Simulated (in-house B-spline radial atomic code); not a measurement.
Ionising Md²³⁺ with different functionals

Computed with a radial B-spline atomic code at the basis-set limit: scalar-relativistic (spin-free X2C) Hamiltonian, Fermi nucleus of rms radius 5.89206 fm, spin-polarised at highest spin, spherical fractional occupations for the functionals. The ionisation energy is the difference of two self-consistent energies, [Xe] 4f14 5d10 → [Xe] 4f14 5d9, without Breit or QED terms; ε is the level of the shell that loses the electron (its least bound occupied spin orbital). There is no spin-orbit coupling in this Hamiltonian.

Hybrids are left out here: with spherical fractional occupations of an open shell their exact exchange keeps a self-interaction that integer-occupation calculations don't have.

```json
{"method": "LDA exchange-only", "rung": "LDA", "ΔSCF (eV)": "663.73", "-ε(5d) (eV)": "647.35"}
{"method": "RPBE", "rung": "GGA", "ΔSCF (eV)": "666.14", "-ε(5d) (eV)": "649.78"}
{"method": "PW91", "rung": "GGA", "ΔSCF (eV)": "666.26", "-ε(5d) (eV)": "649.88"}
{"method": "TPSS", "rung": "meta-GGA", "ΔSCF (eV)": "666.37", "-ε(5d) (eV)": "650.05"}
{"method": "revTPSS", "rung": "meta-GGA", "ΔSCF (eV)": "666.43", "-ε(5d) (eV)": "650.08"}
```

Question: How do they compare with the NIST value?

Answer: NIST lists 659 eV ± 4 (tabulated theory, ground level to ground level). Errors run from +4.73 to +7.43 eV; all lie within about twice that uncertainty, so the table can't rank the methods.

Timing: 5 timed runs behind this took 0.22 to 0.42 s of wall time each (median 0.24 s), on one thread (processor not recorded).
